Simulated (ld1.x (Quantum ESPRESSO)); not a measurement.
## u(r) = r·R(r): atom against pseudo-atom (americium)

Columns: radius, all-electron u(r) and pseudo u(r) of the 6d shell (level -13.11 eV) of americium in the configuration [Xe] 4f14 5d10 5f7 6s2 6p6 6d0 7s0 7p0; PBEsol, scalar-relativistic, TM scheme, ld1.x (Quantum ESPRESSO) 7.5.

| r (bohr) | all-electron | pseudo |
| --- | --- | --- |
| 0.118 | 0.0847 | -0.0005 |
| 0.235 | -0.1802 | -0.0036 |
| 0.353 | -0.0786 | -0.0119 |
| 0.470 | 0.1446 | -0.0273 |
| 0.588 | 0.2761 | -0.0517 |
| 0.705 | 0.2817 | -0.0857 |
| 0.822 | 0.2005 | -0.1294 |
| 0.940 | 0.0748 | -0.1827 |
| 1.058 | -0.0633 | -0.2436 |
| 1.175 | -0.1943 | -0.3090 |
| 1.292 | -0.3105 | -0.3763 |
| 1.410 | -0.4094 | -0.4425 |
| 1.528 | -0.4896 | -0.5037 |
| 1.645 | -0.5517 | -0.5565 |
| 1.763 | -0.5986 | -0.5996 |
| 1.880 | -0.6316 | -0.6316 |
| 1.998 | -0.6531 | -0.6531 |
| 2.115 | -0.6647 | -0.6647 |
| 2.232 | -0.6681 | -0.6681 |
| 2.350 | -0.6647 | -0.6647 |
| 2.468 | -0.6558 | -0.6558 |
| 2.585 | -0.6425 | -0.6425 |
| 2.702 | -0.6258 | -0.6258 |
| 2.820 | -0.6063 | -0.6063 |
| 2.938 | -0.5848 | -0.5848 |
| 3.055 | -0.5622 | -0.5622 |

Question: How many radial nodes do the two functions have?

Answer: The all-electron 6d function has n − l − 1 = 3; the pseudo-wave has 0, since the states of the same l below it are removed with the core.

Question: At about which radius was the pseudo-wave matched?

Answer: 2.35 bohr. The columns agree to 0.0005 from 1.88 bohr on; several derivatives are matched, so the curves merge somewhat inside the radius.

Question: Where does each function peak?

Answer: Outermost all-electron maximum near 2.23 bohr, pseudo maximum near 2.23 bohr (to the table’s step).

Question: Is the pseudo-wave norm-conserving?

Answer: Yes: the TM scheme keeps the norm inside the radius equal to the all-electron one, which fixes the energy derivative of the logarithmic derivative at the level.

Time and hardware: the run behind this needed 7.2 s (wall time) on one thread (processor not recorded).
